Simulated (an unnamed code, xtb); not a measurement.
# Relative energy of two isomers of C4H3BrN2S

Structure X: `Sc1cncnc1Br`, a singlet. Structure Y: `Br/C=C/c1ncns1`, a singlet. Both are isolated molecules in the gas phase, relaxed with B3LYP-D3(BJ)/def2-SVP; the shapes shown needn't be the lowest conformers.

X (Å):

```xyz
11

C    -0.6303    0.3876    1.7834
C     0.2485    1.4702    1.9872
C     1.9157    0.4155    0.8738
C    -0.0611   -0.6826    1.0606
Br   -1.0815   -2.2585    0.6701
N     1.5010    1.4899    1.5426
N     1.1763   -0.6658    0.6200
S    -2.2664    0.4956    2.4288
H    -2.6623   -0.7195    1.9858
H    -0.1015    2.3508    2.5390
H     2.9448    0.4135    0.4997
```

Y (Å):

| atom | x (Å) | y (Å) | z (Å) |
| --- | --- | --- | --- |
| C | -0.8725 | 1.8132 | 0.4793 |
| C | -1.1266 | 0.7180 | 1.2121 |
| C | -0.0500 | -0.1257 | 1.7076 |
| C | 1.9404 | -0.9234 | 2.1230 |
| Br | -2.2186 | 2.9420 | -0.1888 |
| N | 1.2358 | 0.0669 | 1.5101 |
| N | 1.3110 | -1.8716 | 2.7816 |
| S | -0.3277 | -1.5608 | 2.6671 |
| H | 0.1447 | 2.1164 | 0.2250 |
| H | -2.1532 | 0.4333 | 1.4548 |
| H | 3.0326 | -0.9350 | 2.0705 |

Problem. Which of the two would you expect CCSD(T)/def2-SVP + ΔMP2/def2-TZVPP electronic energies to favour?

Solution. Structure X; the calculation gives E(Y) − E(X) = +6.8 kcal/mol.

Level by level:

| level | geometry | E(Y) − E(X) (kcal/mol) | departure from the last row (kcal/mol) | job, with rough time for the two |
| --- | --- | --- | --- | --- |
| GFN2-xTB | GFN2-xTB | +9.0 | +2.2 | optimisation |
| HF/STO-3G | GFN2-xTB | +15.3 | +8.4 | single point, 0.68 s |
| r2SCAN-D4/def2-SVP | GFN2-xTB | +14.1 | +7.3 | single point, 4.6 s |
| B3LYP-D3(BJ)/def2-SVP | B3LYP-D3(BJ)/def2-SVP | +15.1 | +8.3 | optimisation, 45 s |
| HF/def2-SVP | B3LYP-D3(BJ)/def2-SVP | +17.5 | +10.7 | part of the CCSD(T) run |
| MP2/def2-SVP | B3LYP-D3(BJ)/def2-SVP | +14.0 | +7.1 | part of the CCSD(T) run |
| CCSD(T)/def2-SVP | B3LYP-D3(BJ)/def2-SVP | +12.3 | +5.4 | single point |
| CCSD(T)/def2-SVP + ΔMP2/def2-TZVPP | B3LYP-D3(BJ)/def2-SVP | +6.8 |  | single point, 2.4 min |

As drawn, Y has 1 C=C, 1 C–C, 1 N∷S, 1 C∷S, 1 C–H in place of 1 C–S, 2 C∷C, 1 C∷N, 1 S–H (∷ is an aromatic bond). Structure X has a 6-membered ring (with an aromatic ring), Y a 5-membered ring (with an aromatic ring).

The levels shown agree on the order. The largest departure from CCSD(T)/def2-SVP + ΔMP2/def2-TZVPP is that of HF/def2-SVP, 10.7 kcal/mol. The last row adds to CCSD(T) the change of the MP2 difference between the two basis sets, here −5.4 kcal/mol, a large step that makes the value less sure.

With thermal terms from frequencies at re-optimised GFN2-xTB minima (ideal gas, soft modes damped towards free rotors, one conformer each, 298.15 K, 1 atm): on the last row, ΔE + ΔZPE = +8.2, ΔH = +8.3, ΔG = +7.8 kcal/mol.

The correlated steps freeze 20 core orbitals; the filled d shell of Br is correlated, in a basis made for valence electrons. Programs: unnamed code, xtb 6.7.1; the last row on 4 threads of Arm Neoverse V1 on a shared host.
